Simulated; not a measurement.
Molecular dynamics of F3GeHO

Input file:

```yaml
crystal:
  periodic: [false, false, false]
  atoms:
    - { symbol: Ge, position_ang: [-0.022606, -0.012231, 0.020578] }
    - { symbol: O, position_ang: [-0.086845, -0.091258, 1.746739] }
    - { symbol: H, position_ang: [-0.791101, 0.337393, 2.153006] }
    - { symbol: F, position_ang: [1.592962, -0.016386, -0.563033] }
    - { symbol: F, position_ang: [-0.804829, 1.343122, -0.528195] }
    - { symbol: F, position_ang: [-0.730521, -1.370222, -0.64603] }
basis:
  gaussian: { orbitals: def2-SVP }
hamiltonian:
  xc: hf
md:
  timestep: 0.5
  n_steps: 100
  ensemble: nve
  temperature: 3000.0
  initial_velocities: maxwell_boltzmann
  seed: 104926
```

Launched with:

```bash
$ dft run input.yaml --threads 1 --pin off --max-ram 2048MiB --backend cpu --events-out ev --progress --plain --runs-dir out
```

It goes on from the last frame of an earlier run, with new velocities.

Output, in part (one step line in 2, the closing report, with atoms numbered from 0):

```
md step     0: t =     0.00 fs  T =  3000.0 K  F+E_penalty+E_count = -66632.44131504 eV  E_kin = 1.551120 eV  conserved = -66630.89019506 eV  (33 SCF iters)
md step     2: t =     1.00 fs  T =  2890.4 K  F+E_penalty+E_count = -66632.38312268 eV  E_kin = 1.494469 eV  conserved = -66630.88865345 eV  (32 SCF iters)
md step     4: t =     2.00 fs  T =  2418.0 K  F+E_penalty+E_count = -66632.13399975 eV  E_kin = 1.250195 eV  conserved = -66630.88380436 eV  (34 SCF iters)
md step     6: t =     3.00 fs  T =  2100.0 K  F+E_penalty+E_count = -66631.96800428 eV  E_kin = 1.085785 eV  conserved = -66630.88221895 eV  (34 SCF iters)
md step     8: t =     4.00 fs  T =  2132.2 K  F+E_penalty+E_count = -66631.98675129 eV  E_kin = 1.102410 eV  conserved = -66630.88434114 eV  (33 SCF iters)
md step    10: t =     5.00 fs  T =  2250.8 K  F+E_penalty+E_count = -66632.05356201 eV  E_kin = 1.163757 eV  conserved = -66630.88980510 eV  (33 SCF iters)
md step    12: t =     6.00 fs  T =  1930.3 K  F+E_penalty+E_count = -66631.88638776 eV  E_kin = 0.998060 eV  conserved = -66630.88832766 eV  (31 SCF iters)
md step    14: t =     7.00 fs  T =  1477.5 K  F+E_penalty+E_count = -66631.64245259 eV  E_kin = 0.763931 eV  conserved = -66630.87852207 eV  (33 SCF iters)
md step    16: t =     8.00 fs  T =  1649.3 K  F+E_penalty+E_count = -66631.74146306 eV  E_kin = 0.852777 eV  conserved = -66630.88868585 eV  (33 SCF iters)
md step    18: t =     9.00 fs  T =  1658.5 K  F+E_penalty+E_count = -66631.74630336 eV  E_kin = 0.857506 eV  conserved = -66630.88879780 eV  (32 SCF iters)
md step    20: t =    10.00 fs  T =  1318.6 K  F+E_penalty+E_count = -66631.56505174 eV  E_kin = 0.681758 eV  conserved = -66630.88329360 eV  (56 SCF iters)
md step    22: t =    11.00 fs  T =  1172.4 K  F+E_penalty+E_count = -66631.48777486 eV  E_kin = 0.606162 eV  conserved = -66630.88161270 eV  (34 SCF iters)
md step    24: t =    12.00 fs  T =  1423.0 K  F+E_penalty+E_count = -66631.62012800 eV  E_kin = 0.735730 eV  conserved = -66630.88439769 eV  (33 SCF iters)
md step    26: t =    13.00 fs  T =  1735.1 K  F+E_penalty+E_count = -66631.78780152 eV  E_kin = 0.897118 eV  conserved = -66630.89068310 eV  (33 SCF iters)
md step    28: t =    14.00 fs  T =  1542.4 K  F+E_penalty+E_count = -66631.68496727 eV  E_kin = 0.797486 eV  conserved = -66630.88748134 eV  (33 SCF iters)
md step    30: t =    15.00 fs  T =  1327.5 K  F+E_penalty+E_count = -66631.56547244 eV  E_kin = 0.686350 eV  conserved = -66630.87912270 eV  (34 SCF iters)
md step    32: t =    16.00 fs  T =  1717.2 K  F+E_penalty+E_count = -66631.77888035 eV  E_kin = 0.887881 eV  conserved = -66630.89099922 eV  (33 SCF iters)
md step    34: t =    17.00 fs  T =  1734.4 K  F+E_penalty+E_count = -66631.78556824 eV  E_kin = 0.896739 eV  conserved = -66630.88882901 eV  (33 SCF iters)
md step    36: t =    18.00 fs  T =  1369.1 K  F+E_penalty+E_count = -66631.59104005 eV  E_kin = 0.707890 eV  conserved = -66630.88314984 eV  (35 SCF iters)
md step    38: t =    19.00 fs  T =  1207.9 K  F+E_penalty+E_count = -66631.50652395 eV  E_kin = 0.624540 eV  conserved = -66630.88198431 eV  (37 SCF iters)
md step    40: t =    20.00 fs  T =  1393.4 K  F+E_penalty+E_count = -66631.60601361 eV  E_kin = 0.720423 eV  conserved = -66630.88559025 eV  (36 SCF iters)
md step    42: t =    21.00 fs  T =  1508.7 K  F+E_penalty+E_count = -66631.67149264 eV  E_kin = 0.780081 eV  conserved = -66630.89141172 eV  (34 SCF iters)
md step    44: t =    22.00 fs  T =  1097.9 K  F+E_penalty+E_count = -66631.45178080 eV  E_kin = 0.567640 eV  conserved = -66630.88414077 eV  (34 SCF iters)
md step    46: t =    23.00 fs  T =   916.0 K  F+E_penalty+E_count = -66631.35465291 eV  E_kin = 0.473603 eV  conserved = -66630.88104999 eV  (36 SCF iters)
md step    48: t =    24.00 fs  T =  1188.9 K  F+E_penalty+E_count = -66631.50622886 eV  E_kin = 0.614701 eV  conserved = -66630.89152775 eV  (34 SCF iters)
md step    50: t =    25.00 fs  T =   989.2 K  F+E_penalty+E_count = -66631.39842583 eV  E_kin = 0.511478 eV  conserved = -66630.88694794 eV  (36 SCF iters)
md step    52: t =    26.00 fs  T =   595.3 K  F+E_penalty+E_count = -66631.19001386 eV  E_kin = 0.307805 eV  conserved = -66630.88220842 eV  (36 SCF iters)
md step    54: t =    27.00 fs  T =   535.1 K  F+E_penalty+E_count = -66631.15863303 eV  E_kin = 0.276661 eV  conserved = -66630.88197232 eV  (36 SCF iters)
md step    56: t =    28.00 fs  T =   843.0 K  F+E_penalty+E_count = -66631.32173628 eV  E_kin = 0.435859 eV  conserved = -66630.88587706 eV  (36 SCF iters)
md step    58: t =    29.00 fs  T =  1070.5 K  F+E_penalty+E_count = -66631.44421353 eV  E_kin = 0.553496 eV  conserved = -66630.89071715 eV  (35 SCF iters)
md step    60: t =    30.00 fs  T =   831.3 K  F+E_penalty+E_count = -66631.31355659 eV  E_kin = 0.429822 eV  conserved = -66630.88373481 eV  (35 SCF iters)
md step    62: t =    31.00 fs  T =   798.7 K  F+E_penalty+E_count = -66631.29466139 eV  E_kin = 0.412954 eV  conserved = -66630.88170768 eV  (36 SCF iters)
md step    64: t =    32.00 fs  T =  1130.8 K  F+E_penalty+E_count = -66631.47485853 eV  E_kin = 0.584661 eV  conserved = -66630.89019780 eV  (36 SCF iters)
md step    66: t =    33.00 fs  T =  1069.4 K  F+E_penalty+E_count = -66631.43965525 eV  E_kin = 0.552933 eV  conserved = -66630.88672181 eV  (36 SCF iters)
md step    68: t =    34.00 fs  T =   820.5 K  F+E_penalty+E_count = -66631.30691551 eV  E_kin = 0.424207 eV  conserved = -66630.88270868 eV  (36 SCF iters)
md step    70: t =    35.00 fs  T =   825.2 K  F+E_penalty+E_count = -66631.30881617 eV  E_kin = 0.426649 eV  conserved = -66630.88216741 eV  (37 SCF iters)
md step    72: t =    36.00 fs  T =  1151.5 K  F+E_penalty+E_count = -66631.48043544 eV  E_kin = 0.595356 eV  conserved = -66630.88507937 eV  (36 SCF iters)
md step    74: t =    37.00 fs  T =  1455.6 K  F+E_penalty+E_count = -66631.64272925 eV  E_kin = 0.752578 eV  conserved = -66630.89015099 eV  (36 SCF iters)
md step    76: t =    38.00 fs  T =  1306.0 K  F+E_penalty+E_count = -66631.56136454 eV  E_kin = 0.675254 eV  conserved = -66630.88611072 eV  (35 SCF iters)
md step    78: t =    39.00 fs  T =  1227.5 K  F+E_penalty+E_count = -66631.51438576 eV  E_kin = 0.634669 eV  conserved = -66630.87971699 eV  (35 SCF iters)
md step    80: t =    40.00 fs  T =  1708.0 K  F+E_penalty+E_count = -66631.77323131 eV  E_kin = 0.883086 eV  conserved = -66630.89014557 eV  (34 SCF iters)
md step    82: t =    41.00 fs  T =  1860.8 K  F+E_penalty+E_count = -66631.85089942 eV  E_kin = 0.962127 eV  conserved = -66630.88877213 eV  (34 SCF iters)
md step    84: t =    42.00 fs  T =  1634.1 K  F+E_penalty+E_count = -66631.72868490 eV  E_kin = 0.844880 eV  conserved = -66630.88380485 eV  (35 SCF iters)
md step    86: t =    43.00 fs  T =  1537.0 K  F+E_penalty+E_count = -66631.67690006 eV  E_kin = 0.794674 eV  conserved = -66630.88222633 eV  (56 SCF iters)
md step    88: t =    44.00 fs  T =  1764.8 K  F+E_penalty+E_count = -66631.79671763 eV  E_kin = 0.912485 eV  conserved = -66630.88423257 eV  (35 SCF iters)
md step    90: t =    45.00 fs  T =  2072.1 K  F+E_penalty+E_count = -66631.96080037 eV  E_kin = 1.071373 eV  conserved = -66630.88942742 eV  (35 SCF iters)
md step    92: t =    46.00 fs  T =  1954.2 K  F+E_penalty+E_count = -66631.89914705 eV  E_kin = 1.010381 eV  conserved = -66630.88876623 eV  (32 SCF iters)
md step    94: t =    47.00 fs  T =  1640.5 K  F+E_penalty+E_count = -66631.72738230 eV  E_kin = 0.848218 eV  conserved = -66630.87916428 eV  (33 SCF iters)
md step    96: t =    48.00 fs  T =  1889.2 K  F+E_penalty+E_count = -66631.86492496 eV  E_kin = 0.976809 eV  conserved = -66630.88811589 eV  (33 SCF iters)
md step    98: t =    49.00 fs  T =  2008.7 K  F+E_penalty+E_count = -66631.92781315 eV  E_kin = 1.038596 eV  conserved = -66630.88921740 eV  (33 SCF iters)
md step   100: t =    50.00 fs  T =  1738.6 K  F+E_penalty+E_count = -66631.78274778 eV  E_kin = 0.898943 eV  conserved = -66630.88380442 eV  (55 SCF iters)
Total energy: -66631.78274778 eV, -2448.6728513363 hartree
Atom 0 at    -0.055031     0.002702    -0.021852 Å, force     1.007121    -3.531297     5.474569 eV/Å
Atom 1 at    -0.149472    -0.132187     1.762647 Å, force     0.493989     1.988237     0.613194 eV/Å
Atom 2 at     0.023467     0.542043     2.515331 Å, force    -0.550449    -2.160937    -3.306586 eV/Å
Atom 3 at     1.502102    -0.008778    -0.545567 Å, force     1.954252     0.223288    -0.714068 eV/Å
Atom 4 at    -0.690647     1.394346    -0.469462 Å, force    -2.134325     3.551414    -1.670291 eV/Å
Atom 5 at    -0.620363    -1.462535    -0.592641 Å, force    -0.770588    -0.070705    -0.396818 eV/Å
Dipole moment:    -0.096727     0.385547     0.278134 e Å
```

The run went to its last step. The conserved energy stayed within 2 meV per atom of its start (net change 1.1 meV per atom), so the integration is sound. A run of 0.05 ps of so small a system gives no equilibrium averages.

The same pairs are bonded in the first frame and the last. Pairs count as bonded within 1.25 times the sum of covalent radii (0.12 Å more for H–H).

Last frame:

```xyz
6
Properties=species:S:1:pos:R:3
Ge -0.055 0.003 -0.022
O -0.149 -0.132 1.763
H 0.024 0.542 2.515
F 1.502 -0.009 -0.546
F -0.691 1.394 -0.469
F -0.620 -1.462 -0.593
```

Run time: 3.3 min on 1 thread of Arm Neoverse V1, on a shared host, peak memory 0.18 GiB.
